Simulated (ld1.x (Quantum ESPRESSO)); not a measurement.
## I (Z = 53): PAW pseudisation with LDA (PZ), scalar-relativistic reference atom.

The input file (ld1.x (Quantum ESPRESSO) 7.5):

```
&input
   title='I', zed=53., rel=1, dft='PZ', iswitch=3,
   config='[Kr] 4d10 5s2 5p5 5d-2',
   nld=3, rlderiv=2.25, eminld=-3.0, emaxld=5.0, deld=0.02
 /
 &inputp
   pseudotype=3, lpaw=.true., tm=.true., lloc=-2, rcloc=2.05,
   nlcc=.true., new_core_ps=.true., rcore=1.85,
   which_augfun='BESSEL', rmatch_augfun=1.40,
   file_pseudopw='I.UPF', file_wfcaegen='ae.wfc', file_wfcncgen='nc.wfc', file_beta='beta', file_chi='chi', file_wfcusgen='us.wfc'
 /
5
5S  1  0   2.00   0.00  1.25  1.75  0.0
5S  1  0   0.00   0.20  1.25  1.75  0.0
5P  2  1   5.00   0.00  1.85  2.05  0.0
5P  2  1   0.00   4.40  1.85  2.05  0.0
5D  3  2  -2.00   0.20  1.45  2.00  0.0
 &test
   configts(1)='5s2 5p5'
 /
```

Command:

```bash
ld1.x < I.in > I.out
```

Resulting log (shortened: banner, matrices, multipoles, cross overlaps and the repeated all-electron block are left out):

```
[... start of the log left out ...]
     s(4P/4P) =  1.000000  <r> =   0.7923  <r2> =    0.7159  r(max) =   0.7169
     s(3D/3D) =  1.000000  <r> =   0.2888  <r2> =    0.0987  r(max) =   0.2327
     s(4D/4D) =  1.000000  <r> =   0.9224  <r2> =    0.9974  r(max) =   0.7825
     s(5S/5S) =  1.000000  <r> =   1.9577  <r2> =    4.3509  r(max) =   1.6984
     s(5P/5P) =  1.000000  <r> =   2.4701  <r2> =    7.0649  r(max) =   2.0233

     ------------------------ End of All-electron run ------------------------

     --------------------- Generating PAW atomic setup --------------------

      Generating local potential from pseudized AE potential:
      Matching radius rcloc =   2.0500
      Enforcing V''(0)=0 (lloc=-2)

      Local pseudo, rcloc= 2.074 Estimated cut-off energy=     7.43 Ry

      Computing core charge for nlcc:

       r > 1.85 : true rho core
      Core charge pseudized with two Bessel functions
      Integrated core pseudo-charge :   6.72
      Wfc-us  5S rcutus= 1.741  Estimated cut-off energy=    14.83 Ry
      Wfc-us  5S rcutus= 1.741  Estimated cut-off energy=    17.15 Ry
      Wfc-us  5P rcutus= 2.074  Estimated cut-off energy=    17.49 Ry
      Wfc-us  5P rcutus= 2.074  Estimated cut-off energy=    31.66 Ry
      Wfc-us  5D rcutus= 2.023  Estimated cut-off energy=    25.16 Ry

     Required augmentation: BESSEL   radius:    1.400000
     Suggested rho cutoff for augmentation:  50.08 Ry

 %%%%%%%%%%%%%%%%%%%%%%%%%%%%%%%%%%%%%%%%%%%%%%%%%%%%%%%%%%%%%%%%%%%%%%%%%%%%%%
     Error in routine new_paw_hamiltonian (1):
     negative rho
 %%%%%%%%%%%%%%%%%%%%%%%%%%%%%%%%%%%%%%%%%%%%%%%%%%%%%%%%%%%%%%%%%%%%%%%%%%%%%%

     stopping ...
```

The run stopped because the spherical valence density built from the smooth waves and the augmentation charge turned negative at some radius.

The run took about 0.18 s on one core of a shared server CPU.
